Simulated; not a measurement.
A set of 12 reactions (group exchange), with CCSD(T)/CBS values in kJ/mol:

```json
{"reaction": "`C=[N][GeH3]` + `C=C[SiH](O)O` → `O[SiH](O)/C=[CH]\\[GeH3]` + `C=N`", "ΔE": "16.6"}
{"reaction": "`[OH][GeH]([F])[GeH3]` + `NCCN` → `NC[CH2][GeH3]` + `[NH2][GeH]([OH])[F]`", "ΔE": "-59.5"}
{"reaction": "`CSC[SeH]` + `C=CF` → `C=C(F)[SeH]` + `CSC`", "ΔE": "4.6"}
{"reaction": "`FBO[SiH2][SiH3]` + CH₄ → `CBO[SiH2][SiH3]` + H–F", "ΔE": "153.7"}
{"reaction": "`BSBS` + `C=CSC` → `BSC=C` + `CSBS`", "ΔE": "-25.2"}
{"reaction": "`FC1(F)O[CH]1[AlH2]` + `C[BH][GeH3]` → `C[B]([AlH2])[GeH3]` + `FC1(F)CO1`", "ΔE": "26.2"}
{"reaction": "`NB(O)[TeH]` + CH₄ → `CB(N)[TeH]` + H₂O", "ΔE": "95.1"}
{"reaction": "`C[Si](O)(Br)O[SiH3]` + `O/C=[CH]\\[AlH2]` → `O/C=[C](\\[AlH2])[SiH3]` + `C[Si](O)(O)Br`", "ΔE": "90.6"}
{"reaction": "`C[AsH][SiH3]` + `C[SiH3]` → `C[AsH]C[SiH3]` + SiH₄", "ΔE": "51.4"}
{"reaction": "`N=C(O)[SiH3]` + `C=C(F)Cl` → `F/C(Cl)=C\\[SiH3]` + `N=CO`", "ΔE": "-18.3"}
{"reaction": "`F[CH2][SnH2][Cl]` + `N#Cc1ccccc1` → `N#[C][SnH2][Cl]` + `FCc1ccccc1`", "ΔE": "-30.5"}
{"reaction": "`[OH][Sc]([OH])[OH]` + `ClC1=CCO1` → `[OH][Sc]([OH])[Cl]` + `OC1=CCO1`", "ΔE": "-67.1"}
```

Calculated with an electronic-structure code (gas phase, PBE0-D4/def2-TZVP geometries, no zero-point term in ΔE). CBS: MP2 limit from def2 TZ/QZ plus the TZ coupled-cluster correction, frozen cores. This one scheme is used for every species. Double bonds are as drawn, so ΔE can hold a change between cis and trans. DFT in def2-TZVPP. B3LYP here is the variant with VWN-RPA as its local correlation; programs differ in this. def2 core potentials past Kr. For As, Br, Ge, Sc, Se, Sn, Te outer-core shells are correlated without core-valence functions, which leaves a few kJ/mol of doubt a bond. Scalar relativity is left out up to krypton. One conformer a species, not always the lowest.

Give the mean, mean absolute and largest difference (level minus CCSD(T)/CBS, kJ/mol) for: PBE-D4, PBE0-D4, B3LYP-D4, ωB97M-V, B2PLYP, r2SCAN, PBE0, B3LYP, SCS-MP2/def2-TZVPP, CCSD/def2-TZVPP, CCSD(T)/def2-TZVPP, MP2/def2-QZVPP, HF/CBS(def2), CCSD/CBS(def2). (Best estimate.)

Computed: 
```json
{"level": "PBE-D4", "mean": "1.1", "mean absolute": "7.5", "largest": "21.6"}
{"level": "PBE0-D4", "mean": "-0.3", "mean absolute": "6.6", "largest": "15.2"}
{"level": "B3LYP-D4", "mean": "3.9", "mean absolute": "5.5", "largest": "15.1"}
{"level": "ωB97M-V", "mean": "1.1", "mean absolute": "3.8", "largest": "-9.0"}
{"level": "B2PLYP", "mean": "3.5", "mean absolute": "5.2", "largest": "12.8"}
{"level": "r2SCAN", "mean": "2.2", "mean absolute": "7.2", "largest": "12.3"}
{"level": "PBE0", "mean": "0.6", "mean absolute": "7.7", "largest": "15.8"}
{"level": "B3LYP", "mean": "5.5", "mean absolute": "8.1", "largest": "16.3"}
{"level": "SCS-MP2/def2-TZVPP", "mean": "0.7", "mean absolute": "4.4", "largest": "7.4"}
{"level": "CCSD/def2-TZVPP", "mean": "-0.4", "mean absolute": "3.3", "largest": "-7.8"}
{"level": "CCSD(T)/def2-TZVPP", "mean": "-0.8", "mean absolute": "2.2", "largest": "4.3"}
{"level": "MP2/def2-QZVPP", "mean": "0.0", "mean absolute": "2.8", "largest": "-8.3"}
{"level": "HF/CBS(def2)", "mean": "3.9", "mean absolute": "12.8", "largest": "-38.6"}
{"level": "CCSD/CBS(def2)", "mean": "0.5", "mean absolute": "1.5", "largest": "4.3"}
```

The largest T1 diagnostic in the set is 0.016, for `[OH][Sc]([OH])[OH]` (customary mark 0.02).

CCSD(T)/CBS is a level of theory with its own doubt, and the functionals carry their triple-zeta basis error, so these figures describe this set and don't rank the functionals.

Wall-clock times of runs on species here (2 to 15 atoms): PBE-D4/def2-TZVPP single point (47 runs), 0.2 to 17 s each on 2 to 4 threads, plus one NVIDIA H100 GPU for 3 of the runs; B3LYP-D4/def2-TZVPP single point (47 runs), 0.25 to 27 s each on 2 to 4 threads, plus one NVIDIA H100 GPU for 3 of the runs; wB97M-V/def2-TZVPP single point (47 runs), 0.55 to 45 s each on 2 to 4 threads, plus one NVIDIA H100 GPU for 3 of the runs; CCSD(T)/def2-QZVPP single point (7 runs), 0.75 s to 9.2 min each on 2 threads, plus one NVIDIA H100 GPU for one of the runs; PBE0-D4/def2-TZVP relaxation (47 runs), 0.76 s to 3.9 min each on 2 to 4 threads, plus one NVIDIA H100 GPU for 4 of the runs; PBE0-D4/def2-TZVP vibrational analysis (36 runs), 0.8 s to 10 min each on 2 to 4 threads, plus one NVIDIA H100 GPU for 2 of the runs. They ran on various AMD EPYC, Arm Neoverse and Intel Xeon processors (where recorded). Some hosts and some GPUs were shared, so the times are rough. The program was a development build.
